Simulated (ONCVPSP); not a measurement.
**PBE ONCV dataset for phosphorus (P), non-relativistic all-electron reference.**

ONCVPSP 4.0.1 input, shortened (lines: element, Z, core and valence counts, functional; n l f; lmax; l rc ep ncon nbas qcut; lloc lpopt rc5 dvloc0; l nproj debl; icmod fcfact rcfact), PBE, non-relativistic:

```
  P 15.00    3    2        4      upf
    1    0    2.00
    2    0    2.00
    2    1    6.00
    3    0    2.00
    3    1    1.50
    1
    0    1.15    0.00    5    8    6.40
    1    1.45    0.00    4    7    5.40
    4    5    0.80    0.00
    0    2    3.40
    1    2    0.40
    0    0.00    0.00
```

All-electron outer shells of the reference configuration (PBE, non-relativistic, ld1.x):

| shell | level (eV) | outermost node (bohr) | outermost maximum (bohr) |
| --- | --- | --- | --- |
| 2s | -189.88 | 0.14 | 0.42 |
| 2p | -141.37 | – | 0.36 |
| 3s | -28.39 | 0.65 | 1.54 |
| 3p | -19.11 | 0.64 | 1.72 |

(1) Does the generator finish with these settings?

Results:

(1) No. ONCVPSP 4.0.1 stopped with "optimize: ERROR ps0norm > uunorm, code will stop": the continuity conditions at rc already need more norm inside rc than the all-electron wave has, so norm conservation cannot be met. It happened in the s channel.

Cost: the ONCVPSP run behind this lasted 0.24 s of wall time on one thread (processor not recorded).
